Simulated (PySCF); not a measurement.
Computed with B3LYP-D3(BJ)/def2-TZVP // B3LYP-D3(BJ)/def2-SVP in PySCF. All species are isolated molecules in the gas phase. B3LYP has the VWN-RPA correlation part, as in Gaussian. Delta-SCF ions had no search for a lower state. 

Reference species (SMILES): `Cc1c([SiH3])ccc2sccc12` (neutral, multiplicity 1).

The dipole moment comes out as 1.15 D and the HOMO–LUMO gap is 4.99 eV. The vertical ionisation energy (Delta-SCF) comes out as 7.82 eV.

Changed species: `c1([SiH3])c(C)cc2sccc2c1`.

Problem. Give the shifts of the dipole moment, HOMO–LUMO gap and vertical ionisation energy (Delta-SCF).

Solution. the dipole moment falls by 0.61 D, to 0.54 D; the HOMO–LUMO gap rises by 0.10 eV, to 5.09 eV; the vertical ionisation energy (Delta-SCF) goes up by 0.06 eV, to 7.88 eV.
